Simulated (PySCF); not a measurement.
This PySCF input asks for the NMR shieldings of SMILES B[Si@H](N)[SiH2][SiH2]CC, C2H14BNSi3; the geometry comes from GFN2-xTB.

```python
import basis_set_exchange as bse
import numpy as np
from pyscf import gto, dft
from pyscf.prop import nmr

atoms = """
B     3.333408    1.280508   -1.496603
Si    2.829943    0.401211    0.151718
N     2.637099   -1.315823   -0.077383
Si    0.685437    1.022326    0.855933
Si   -0.988329   -0.563520    0.607317
C    -2.619260    0.244451    0.029649
C    -3.756486   -0.752422   -0.155469
H     3.702300    2.392029   -1.489819
H     3.199854    0.778195   -2.545524
H     3.744606    0.651160    1.302607
H     2.292313   -1.875815    0.686244
H     3.370657   -1.823759   -0.545195
H     0.734251    1.458922    2.264330
H     0.284396    2.268842    0.172565
H    -1.296456   -1.296059    1.848811
H    -0.661102   -1.606480   -0.377602
H    -2.925325    1.005638    0.750142
H    -2.448946    0.768947   -0.913075
H    -3.965064   -1.272480    0.776945
H    -3.492862   -1.496341   -0.904051
H    -4.669354   -0.252587   -0.477903
"""
names = dict.fromkeys(["B", "Si", "N", "C", "H"], "pcSseg-1")
basis = {el: gto.basis.parse(bse.get_basis(n, elements=[el], fmt="nwchem")) for el, n in names.items()}
mol = gto.M(atom=atoms, basis=basis, charge=0, verbose=0)
mf = dft.RKS(mol, xc="PBE0")
mf.grids.level = 2
mf.grids.alignment = dft.numint.BLKSIZE   # the property module wants whole blocks of grid points
mf.conv_tol = 1e-9
mf.kernel()

calc = nmr.RKS(mf)   # GIAO
C = mf.mo_coeff
Co = C[:, mf.mo_occ > 0]
resp = mf.gen_response(singlet=True, hermi=2)
def vind(x):   # induced exchange potential for any number of trial vectors
    d = np.einsum("pi,xij,qj->xpq", C, 2 * x.reshape(-1, C.shape[1], Co.shape[1]), Co, optimize=True)
    return np.einsum("xpq,pi,qj->xij", resp(d - d.transpose(0, 2, 1)), C, Co, optimize=True).ravel()
mo1, _ = nmr.rhf.solve_mo1(calc, with_cphf=vind)
sigma = calc.kernel(mo1)
for i, s in enumerate(sigma):   # ppm
    w = np.linalg.eigvalsh((s + s.T) / 2)
    print("%2d %-2s iso %8.1f  s11 %8.1f  s22 %8.1f  s33 %8.1f" % (i, mol.atom_pure_symbol(i), w.mean(), *w))
```

Question: What are the results?

Answer: 
```
 0 B  iso    -18.1  s11   -148.5  s22    -51.3  s33    145.4
 1 Si iso    396.6  s11    346.8  s22    370.7  s33    472.2
 2 N  iso    262.9  s11    227.7  s22    256.1  s33    304.9
 3 Si iso    477.7  s11    431.3  s22    482.0  s33    519.6
 4 Si iso    418.5  s11    386.6  s22    394.9  s33    473.8
 5 C  iso    179.3  s11    170.5  s22    175.3  s33    192.3
 6 C  iso    171.9  s11    161.8  s22    165.3  s33    188.7
 7 H  iso     21.2  s11      7.7  s22     26.4  s33     29.3
 8 H  iso     20.9  s11      6.8  s22     27.1  s33     28.9
 9 H  iso     25.8  s11     21.3  s22     24.5  s33     31.6
10 H  iso     32.2  s11     24.8  s22     29.8  s33     42.1
11 H  iso     31.6  s11     24.0  s22     26.7  s33     44.0
12 H  iso     28.2  s11     24.3  s22     26.2  s33     34.2
13 H  iso     28.6  s11     24.5  s22     27.7  s33     33.8
14 H  iso     27.8  s11     24.2  s22     26.9  s33     32.4
15 H  iso     27.6  s11     23.1  s22     27.9  s33     31.8
16 H  iso     30.9  s11     25.2  s22     30.7  s33     36.7
17 H  iso     31.0  s11     25.4  s22     30.8  s33     36.7
18 H  iso     30.6  s11     26.0  s22     29.1  s33     36.8
19 H  iso     30.6  s11     25.9  s22     29.3  s33     36.6
20 H  iso     30.1  s11     24.7  s22     27.4  s33     38.2
```

These numbers come from an equivalent density-fitted implementation of the same equations, which agrees with the script to about 0.01 ppm for H and up to a few tenths of a ppm for heavy atoms, so last digits may differ.

Size and cost of the density-fitted run: 210 basis functions, 110 s wall time on 1 thread of an Intel Xeon, shared host; peak memory 0.95 GiB.
